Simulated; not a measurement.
Th II, 89 electrons, occupied as [Rn] 6d1 7s2.

Method: non-relativistic Kohn-Sham, LB94 model potential, spin-polarised, spherical densities, point nucleus; open shells are filled with parallel spins first (spin-orbit coupling, left out, can overturn this in heavy ions); relativity is left out, which matters for an element this heavy; computed with a radial shooting solver on a logarithmic mesh with Libxc functionals.

Energy parts (eV):
part                   energy
kinetic             664131.38
electron-nucleus  -1573600.83
Hartree             257939.85
(The LB94 potential has no energy functional, so no total or exchange-correlation energy is given.)

Orbitals (lengths in bohr, moments of r in powers of bohr; r(max) is where P^2 peaks; r(90%) holds 90 % of the orbital's charge):
1s up: occ. 1; eigenvalue (eV) -96202.78; r(max) 0.01116; r(90%) 0.0298
1s down: occ. 1; eigenvalue (eV) -96202.78; r(max) 0.01116; r(90%) 0.0298
2s up: occ. 1; eigenvalue (eV) -16630.45; r(max) 0.06037; r(90%) 0.108
2s down: occ. 1; eigenvalue (eV) -16630.44; r(max) 0.06037; r(90%) 0.108
2p up: occ. 3; eigenvalue (eV) -16084.60; r(max) 0.04672; r(90%) 0.0956
2p down: occ. 3; eigenvalue (eV) -16084.60; r(max) 0.04672; r(90%) 0.0956
3s up: occ. 1; eigenvalue (eV) -4175.840; r(max) 0.1634; r(90%) 0.255
3s down: occ. 1; eigenvalue (eV) -4175.837; r(max) 0.1634; r(90%) 0.255
3p up: occ. 3; eigenvalue (eV) -3908.171; r(max) 0.1532; r(90%) 0.247
3p down: occ. 3; eigenvalue (eV) -3908.164; r(max) 0.1532; r(90%) 0.247
3d up: occ. 5; eigenvalue (eV) -3406.272; r(max) 0.1194; r(90%) 0.222
3d down: occ. 5; eigenvalue (eV) -3406.258; r(max) 0.1194; r(90%) 0.222
4s up: occ. 1; eigenvalue (eV) -1052.958; r(max) 0.3583; r(90%) 0.536
4s down: occ. 1; eigenvalue (eV) -1052.947; r(max) 0.3583; r(90%) 0.536
4p up: occ. 3; eigenvalue (eV) -930.2353; r(max) 0.3552; r(90%) 0.541
4p down: occ. 3; eigenvalue (eV) -930.2243; r(max) 0.3552; r(90%) 0.541
4d up: occ. 5; eigenvalue (eV) -701.4883; r(max) 0.3432; r(90%) 0.551
4d down: occ. 5; eigenvalue (eV) -701.4768; r(max) 0.3432; r(90%) 0.551
4f up: occ. 7; eigenvalue (eV) -385.9604; r(max) 0.2923; r(90%) 0.561
4f down: occ. 7; eigenvalue (eV) -385.9508; r(max) 0.2923; r(90%) 0.561
5s up: occ. 1; eigenvalue (eV) -241.0315; r(max) 0.7424; r(90%) 1.11
5s down: occ. 1; eigenvalue (eV) -240.9891; r(max) 0.7424; r(90%) 1.11
5p up: occ. 3; eigenvalue (eV) -194.5532; r(max) 0.7679; r(90%) 1.16
5p down: occ. 3; eigenvalue (eV) -194.5174; r(max) 0.7678; r(90%) 1.16
5d up: occ. 5; eigenvalue (eV) -113.8823; r(max) 0.8330; r(90%) 1.33
5d down: occ. 5; eigenvalue (eV) -113.8768; r(max) 0.8331; r(90%) 1.33
6s up: occ. 1; eigenvalue (eV) -48.6969; r(max) 1.570; r(90%) 2.41
6s down: occ. 1; eigenvalue (eV) -48.8921; r(max) 1.570; r(90%) 2.40
6p up: occ. 3; eigenvalue (eV) -35.0699; r(max) 1.721; r(90%) 2.72
6p down: occ. 3; eigenvalue (eV) -35.2099; r(max) 1.719; r(90%) 2.70
6d up: occ. 1; eigenvalue (eV) -15.6377; r(max) 2.220; r(90%) 3.81
6d down: occ. 0; eigenvalue (eV) -15.5137; r(max) 2.201; r(90%) 3.76
7s up: occ. 1; eigenvalue (eV) -12.5239; r(max) 3.590; r(90%) 5.61
7s down: occ. 1; eigenvalue (eV) -12.0941; r(max) 3.583; r(90%) 5.68

The highest occupied level is 7s down at -12.094 eV. The configuration is held as typed, so some empty levels lie below it. The electron density at the nucleus is 5.26e+05 e/bohr^3. The density falls to 0.001 e/bohr^3 at r = 5.21 bohr. The spin density at the nucleus is -0.0764 e/bohr^3 (1s 0.0061, 2s -0.0437, 3s 0.0186, 4s 0.0683, 5s 0.0088, 6s -0.2691, 7s 0.1346). Spin moment in Bohr magnetons: 1. For comparison, the ionisation energy in NIST's Atomic Spectra Database is 12.1 eV (measured). In exact Kohn-Sham theory the highest level is minus the ionisation energy, but local and semilocal functionals leave it too shallow, through self-interaction and a potential that decays too fast; potentials with the right tail come closer. Summed over all electrons, <r^2> = 94.12 bohr^2, which gives a Langevin (diamagnetic) susceptibility term of -74.5 x 10^-6 cm^3/mol.

The calculation behind this needed 0.28 s (wall time) on one thread (processor not recorded).
